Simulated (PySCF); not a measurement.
CH7GeNOSi.
Bonds: O1–C2 (double), C2–Ge3, Ge3–N4, N4–Si5. Hydrogens: H6 on C2; H7, H8 on Ge3; H9 on N4; H10, H11, H12 on Si5.

Level: PBE0/pcSseg-1 and CAM-B3LYP/def2-SVPD in PySCF, non-relativistic, on one gas-phase PBE0-D3(BJ)/def2-SVP geometry that isn't relaxed in the solvent. The solvent is an IEF-PCM continuum (Bondi radii, 1.10 Å for H, scaled by 1.2). The model holds no explicit solvent molecules, cavitation or dispersion. Spin–orbit coupling is left out although an atom past zinc is present.

Gas phase at PBE0/pcSseg-1: HOMO -7.28 eV, LUMO -1.63 eV, dipole 1.97 D.

Task: What does the continuum do to the energy, the frontier levels and the dipole at PBE0/pcSseg-1 in tetrahydrofuran and dimethylsulfoxide?

Result: 
```tsv
solvent	ε	E(solvent) − E(gas) (kcal/mol)	polarisation term (kcal/mol)	distortion of the solute (kcal/mol)	HOMO (eV)	LUMO (eV)	dipole (D)
tetrahydrofuran	7.426	-2.98	-3.38	0.40	-7.14	-1.44	2.52
dimethylsulfoxide	46.83	-3.65	-4.25	0.60	-7.12	-1.41	2.65
```

The first energy column is the sum of the next two and covers electrostatics alone. From tetrahydrofuran to dimethylsulfoxide the lowering changes by a factor 1.22, Onsager's factor (ε − 1)/(2ε + 1) by 1.19 and ε itself by 6.3.

Task: Which radius a makes the point-dipole formula ΔE = −[(ε − 1)/(2ε + 1)]·μ²/a³ give the value in dimethylsulfoxide, with the gas-phase dipole?

Result: μ = 0.776 au and |ΔE| = 0.00582 Eh give a = 1.95 Å; the farthest nucleus lies 3.50 Å from the centroid of the nuclei, so such a sphere wouldn't even hold the nuclei. The formula assumes a rigid point dipole at the centre of a sphere.

Task: Which Mulliken charges (PBE0/pcSseg-1) respond most in dimethylsulfoxide (means over atoms taken as equivalent)?

Result: 
```csv
atoms,environment,gas (e),solvent (e),change
O1,carbonyl oxygen,-0.332,-0.379,-0.047
H6,formyl hydrogen,+0.107,+0.135,+0.028
Si5,SiH3 silicon,+0.640,+0.655,+0.015
Ge3,"germanium bonded to C, N and 2 H",+0.609,+0.622,+0.013
C2,carbonyl carbon,-0.001,+0.012,+0.013
N4,silicon-bound nitrogen,-0.899,-0.908,-0.009
```

Task: Which Mayer bond orders change most in dimethylsulfoxide?

Result: 
```tsv
bond	length (Å)	gas	solvent	change
O1–C2	1.204	1.944	1.915	-0.029
Ge3–N4	1.824	0.905	0.889	-0.016
N4–Si5	1.731	0.976	0.988	+0.012
C2–Ge3	2.003	0.809	0.814	+0.005
C2–H6	1.123	0.905	0.909	+0.004
N4–H9	1.021	0.888	0.884	-0.004
Ge3–H8	1.543	0.921	0.924	+0.003
Si5–H10	1.497	0.919	0.916	-0.003
```

Gas phase at CAM-B3LYP/def2-SVPD: HOMO -8.69 eV, LUMO -0.55 eV, dipole 2.08 D.

Task: What does the continuum do to the energy, the frontier levels and the dipole at CAM-B3LYP/def2-SVPD in dimethylsulfoxide?

Result: 
```tsv
solvent	ε	E(solvent) − E(gas) (kcal/mol)	polarisation term (kcal/mol)	distortion of the solute (kcal/mol)	HOMO (eV)	LUMO (eV)	dipole (D)
dimethylsulfoxide	46.83	-3.93	-4.67	0.74	-8.54	-0.31	2.84
```

The atom shares or the degeneracy of the HOMO differ from the gas phase in dimethylsulfoxide, so that column needn't follow one orbital.

Task: How does the static polarisability (CAM-B3LYP/def2-SVPD, frozen core, with the continuum's full static response) change?

Result: 
```tsv
medium	isotropic (au)	principal values (au)	⟨r²⟩ of the electrons (bohr²)
gas	81.1	67.1, 81.3, 94.9	1044.1
dimethylsulfoxide	107.9	93.9, 112.9, 116.9	1044.6
```

The isotropic value in dimethylsulfoxide is 1.33 times the gas-phase one; no cavity-field correction is applied. ⟨r²⟩ is taken about the centre of nuclear charge.

Conformer computed: `[O:1]=[CH:2][GeH2:3][NH:4][SiH3:5]`: O1–C2–Ge3–N4 -2°, C2–Ge3–N4–Si5 -174°.

Wall time of the runs with 12 atoms in the input: PBE0/pcSseg-1 NMR shielding (3 runs), 28 to 40 s each; TDDFT CAM-B3LYP/def2-SVPD (2 runs), 47 s to 4.6 min each. They ran on one thread of Arm Neoverse N1. This isn't a like-for-like benchmark. The hosts were shared with other jobs, which can slow a run.
